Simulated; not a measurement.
Reactions of CH7BGeO2 (`O[BH][GeH2][CH2]O`).

Computed with an electronic-structure code on PBE0-D4/def2-TZVP structures; ΔE is electronic, products minus reactants. CCSD(T)/CBS adds triple-zeta CCSD(T) − MP2 to the extrapolated MP2 energy (def2 sets, frozen cores). This one scheme is used for every species. Functionals use def2-TZVPP. Elements past krypton have def2 core potentials. For Ge, Sn outer-core shells are correlated without core-valence functions, which leaves a few kJ/mol of doubt a bond. Scalar relativity is left out up to krypton. Each species was taken in one conformer, which may not be the lowest.

```csv
reaction,PBE0-D4 (kJ/mol),PBE-D4 (kJ/mol),ωB97M-V (kJ/mol),CCSD(T)/CBS(def2) (kJ/mol)
`O[BH][GeH2][CH2]O` + `N[SiH3]` → `O[BH][GeH3]` + `OCN[SiH3]`,7,8,8,13
`O[BH][GeH2][CH2]O` + `[NH2][SnH2][F]` → `O[BH][SnH2][F]` + `[NH2][GeH2][CH2]O`,-27,-29,-27,-21
`O[BH][GeH2][CH2]O` + CH₃SH → `CSBO` + `O[CH2][GeH3]`,-90,-87,-90,-86
`O[BH][GeH2][CH2]O` + `BCC[SiH3]` → `O[CH2][GeH2][SiH3]` + `BCCBO`,-41,-38,-38,-35
`O[BH][GeH2][CH2]O` + `CC=N` → `O[CH2][GeH3]` + `CC(=N)BO`,-17,-13,-22,-19
`O[BH][GeH2][CH2]O` + `[SiH3]S` → `OBS[SiH3]` + `O[CH2][GeH3]`,-85,-84,-84,-81
```

Largest T1 diagnostic: 0.015, for `O[BH][SnH2][F]`.

Wall-clock times of runs on species here: CCSD(T)/def2-TZVPP single point (17 runs), 1.4 s to 6.4 min each. They ran on 2 to 4 threads of various AMD EPYC, Arm Neoverse and Intel Xeon processors (where recorded), plus one NVIDIA H100 GPU for one of the runs. Some shared hosts and GPUs; development build.
